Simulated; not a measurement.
C₁₂H₆S₃⁻, that is benzotrithiophene with one electron more. Charge -1, multiplicity 2. Geometry PBE-D4/def2-SVP, that of the neutral singlet; atoms count from 1.

Cartesian coordinates in Å:
```
C -0.2433 -0.0447 -3.5343
C -0.7567 0.8534 -2.6296
C -0.4329 0.5157 -1.2707
C 0.3431 -0.6697 -1.1869
S 0.6510 -1.3322 -2.7735
C 0.7856 -1.2032 0.0578
C 1.5685 -2.3748 0.3401
C 1.7883 -2.5525 1.6850
S 1.0547 -1.3076 2.6587
C 0.4244 -0.5064 1.2404
C -0.3530 0.6872 1.2130
C -0.8119 1.5214 2.2895
C -1.5447 2.5974 1.8493
S -1.7055 2.6398 0.1148
C -0.7678 1.1759 -0.0534
H -0.3378 -0.0287 -4.6268
H -1.3490 1.7316 -2.9194
H 1.9520 -3.0570 -0.4303
H 2.3493 -3.3574 2.1751
H -0.6031 1.3254 3.3497
H -2.0110 3.3864 2.4516
```

The highest occupied level of the charge -1 doublet lies above zero (up to 1.90 eV). By energy differences it is unbound by 0.43 eV (vertical, against the charge 0 singlet, at PBE0-D4/def2-SVP) and held by the finite basis.

Question: Estimate the Mulliken populations from the PBE0/def2-SVP orbitals of the program.

Answer: 
```csv
atom,charge (e),spin (α − β)
C1,-0.16,0.25
C2,-0.04,-0.08
C3,0.02,0.13
C4,-0.18,0.16
S5,-0.02,0.08
C6,0.05,-0.05
C7,-0.03,0.00
C8,-0.13,-0.03
S9,0.01,0.04
C10,-0.21,0.36
C11,0.05,-0.03
C12,-0.05,0.05
C13,-0.16,0.19
S14,0.03,-0.01
C15,-0.16,-0.04
H16,0.00,-0.01
H17,-0.02,0.00
H18,-0.01,0.00
H19,0.02,0.00
H20,-0.02,0.00
H21,0.01,-0.01
```
Mulliken values depend strongly on the basis.

Question: Where does the spin sit?

Answer: Summed by element: C 0.91, S 0.12, H -0.03, of 1 unpaired in all. Largest on single atoms: C10 0.36, C1 0.25, C13 0.19.

Question: And the Mayer bond orders between heavy atoms (over 0.3)?

Answer: C1–C2 1.50 (1.37 Å); C1–S5 1.05 (1.74 Å); C2–C3 1.29 (1.44 Å); C3–C4 1.24 (1.42 Å); C3–C15 1.27 (1.42 Å); C4–S5 1.02 (1.75 Å); C4–C6 1.40 (1.42 Å); C6–C7 1.21 (1.44 Å); C6–C10 1.27 (1.42 Å); C7–C8 1.59 (1.37 Å); C8–S9 1.10 (1.74 Å); S9–C10 1.01 (1.75 Å); C10–C11 1.23 (1.42 Å); C11–C12 1.27 (1.44 Å); C11–C15 1.39 (1.42 Å); C12–C13 1.47 (1.37 Å); C13–S14 1.08 (1.74 Å); S14–C15 1.09 (1.75 Å).
